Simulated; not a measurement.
Species: Gd4+. Configuration: [Xe] 4f5 5f1 (not the ground configuration). Method: Dirac Kohn-Sham, revPBE, spin-unpolarised, spherical densities, finite nucleus; open shells fill j = l - 1/2 first; Fermi nuclear charge, rms radius 5.1569 fm; computed with a radial shooting solver on a logarithmic mesh with Libxc functionals.

Unscreened Slater integrals over Kohn-Sham orbitals (hartree). Large and small components are both included. Empty in this configuration: 4f7/2.

\begin{tabular}{lr}
integral & value \\ \hline
F0(5f5/2,5f5/2) & 0.27194 \\
F2(5f5/2,5f5/2) & 0.14381 \\
F4(5f5/2,5f5/2) & 0.095461 \\
F0(5f5/2,4f5/2) & 0.35995 \\
F2(5f5/2,4f5/2) & 0.052950 \\
F4(5f5/2,4f5/2) & 0.021632 \\
G0(5f5/2,4f5/2) & 0.018680 \\
G2(5f5/2,4f5/2) & 0.019522 \\
G4(5f5/2,4f5/2) & 0.014277 \\
F0(5f5/2,5p3/2) & 0.34026 \\
F2(5f5/2,5p3/2) & 0.10431 \\
G2(5f5/2,5p3/2) & 0.049324 \\
G4(5f5/2,5p3/2) & 0.034005 \\
F0(5f5/2,5p1/2) & 0.34196 \\
G2(5f5/2,5p1/2) & 0.041138 \\
F0(5f5/2,4f7/2) & 0.35972 \\
F2(5f5/2,4f7/2) & 0.053360 \\
F4(5f5/2,4f7/2) & 0.021802 \\
G2(5f5/2,4f7/2) & 0.019484 \\
G4(5f5/2,4f7/2) & 0.014281 \\
G6(5f5/2,4f7/2) & 0.010844 \\
F0(4f5/2,4f5/2) & 1.2075 \\
F2(4f5/2,4f5/2) & 0.58485 \\
F4(4f5/2,4f5/2) & 0.36917 \\
F0(4f5/2,5p3/2) & 0.74932 \\
F2(4f5/2,5p3/2) & 0.25496 \\
G2(4f5/2,5p3/2) & 0.11630 \\
G4(4f5/2,5p3/2) & 0.094145 \\
F0(4f5/2,5p1/2) & 0.78036 \\
G2(4f5/2,5p1/2) & 0.13465 \\
F0(4f5/2,4f7/2) & 1.2021 \\
F2(4f5/2,4f7/2) & 0.58224 \\
F4(4f5/2,4f7/2) & 0.36752 \\
G2(4f5/2,4f7/2) & 0.58087 \\
G4(4f5/2,4f7/2) & 0.36669 \\
G6(4f5/2,4f7/2) & 0.26445 \\
F0(5p3/2,5p3/2) & 0.62137 \\
F2(5p3/2,5p3/2) & 0.33807 \\
F0(5p3/2,5p1/2) & 0.63623 \\
G2(5p3/2,5p1/2) & 0.34271 \\
F0(5p3/2,4f7/2) & 0.74813 \\
F2(5p3/2,4f7/2) & 0.25650 \\
G2(5p3/2,4f7/2) & 0.11838 \\
G4(5p3/2,4f7/2) & 0.095579 \\
F0(5p1/2,5p1/2) & 0.65270 \\
F0(5p1/2,4f7/2) & 0.77902 \\
G4(5p1/2,4f7/2) & 0.10876 \\
F0(4f7/2,4f7/2) & 1.1968 \\
F2(4f7/2,4f7/2) & 0.57971 \\
F4(4f7/2,4f7/2) & 0.36592 \\
F6(4f7/2,4f7/2) & 0.26388 \\
\end{tabular}

The run behind this took 0.22 s of wall time on one thread (processor not recorded).
